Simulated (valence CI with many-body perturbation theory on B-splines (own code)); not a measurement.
## Ac⁸⁴⁺: calculated level list

Level of theory: relativistic CI+MBPT: three valence electrons over a frozen Dirac-Fock core [He], radial functions for each j: 11 s, 11 p, 9 d, 7 f, 5 g, 2 h, 1 i, with the one-electron correlation potential Σ1 (screened to all orders), the two-electron term Σ2, the three-electron term Σ3, Breit, model QED; selected single and double excitations, second order for the rest (own B-spline code, finite nucleus).

No measured spectrum was set against this ion. As an estimate, large intervals hold to a few tenths of a per cent, small ones and those within an open d or f shell to about a per cent.

Levels 91 to 105 of 105, with energies above the lowest level, (2s^2 2p1/2) J=1/2. "Leading %" is the weight of the configuration and term that name the level; weights of strongly mixed levels are sums over their largest components and can fall short. In the jj column 3d3/2^4 stands for four electrons in 3d with j = 3/2. Lifetimes count E1, E2, E3, M1 and M2 decay at the calculated energies, and are blank where another channel may lead or the interval is too uncertain; long ones can be off by a factor of two.

```tsv
No.	Configuration	Term	J	E (× 10³ cm⁻¹)	Leading %	Second component	Lifetime	g	Leading jj
91	2s 2p 3d	2D°	5/2	177050	59	22 % 2s 2p 3d 2F°	205 as	1.133	2s 2p3/2 3d5/2 (94 %)
92	2s 2p 3d	2P°	3/2	177070	70	9 % 2s 2p 3d 4D°	290 as	1.247	2s 2p3/2 3d5/2 (100 %)
93	2p2 3d	2D	5/2	177190	38	31 % 2p2 3d 2F	215 as	1.097	2p1/2 2p3/2 3d3/2 (100 %)
94	2p2 3d	2D	3/2	177240	47	19 % 2p2 3d 2P	211 as	1.083	2p1/2 2p3/2 3d3/2 (100 %)
95	2p2 3d	2P	1/2	177350	40	30 % 2p2 3d 4P	203 as	1.520	2p1/2 2p3/2 3d3/2 (100 %)
96	2p2 3d	4D	7/2	178910	47	38 % 2p2 3d 4F	6.23 fs	1.283	2p1/2 2p3/2 3d5/2 (100 %)
97	2p2 3d	2G	9/2	179040	66	34 % 2p2 3d 4F	11.0 fs	1.148	2p1/2 2p3/2 3d5/2 (100 %)
98	2p2 3d	2P	3/2	179090	43	23 % 2p2 3d 4P	383 as	1.300	2p1/2 2p3/2 3d5/2 (100 %)
99	2p2 3d	2F	5/2	179100	44	18 % 2p2 3d 4D	324 as	1.104	2p1/2 2p3/2 3d5/2 (100 %)
100	2p2 3d	2D	5/2	179250	52	33 % 2p2 3d 4P	195 as	1.257	2p1/2 2p3/2 3d5/2 (100 %)
101	2p2 3d	2F	7/2	179310	72	13 % 2p2 3d 4F	182 as	1.115	2p1/2 2p3/2 3d5/2 (100 %)
102	2p2 3d	2D	3/2	179420	58	28 % 2p2 3d 2P	267 as	0.946	2p1/2 2p3/2 3d5/2 (100 %)
103	2p2 3d	2P	1/2	179470	55	39 % 2p2 3d 2S	259 as	1.252	2p1/2 2p3/2 3d5/2 (100 %)
104	2s2 4s	2S	1/2	179800	98		2.05 fs	1.985	2s^2 4s (98 %)
105	2s2 4p	2P°	1/2	180180	98		3.65 fs	0.648	2s^2 4p1/2 (98 %)
```

The run behind this took 1.9 min of wall time on one thread of Intel Xeon Platinum 8581C (Emerald Rapids). The host was shared with other jobs, which can slow a run.
